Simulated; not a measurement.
Here is a job for the program.
Input:
```yaml
crystal:
  periodic: [false, false, false]
  atoms:
    - {symbol: O, position_ang: [-0.04498643, 0.05478061, -0.92498250]}
    - {symbol: Si, position_ang: [-0.07239890, 0.08656745, 0.59173737]}
    - {symbol: H, position_ang: [-0.05842609, 0.02491427, -1.80017698]}
basis:
  gaussian:
    orbitals: def2-SVP
hamiltonian:
  xc: pbe
total_charge: 1
relax: {}
```

**Question.** What does this run give for the Mulliken (on the basis functions themselves) charges in atom order, total energy at the end of the optimisation, number of basis functions?

**Answer.** 
Mulliken (on the basis functions themselves) charges in atom order: O1 -0.18, Si2 0.91, H3 0.26
total energy at the end of the optimisation: -364.6569 Eh
number of basis functions: 37
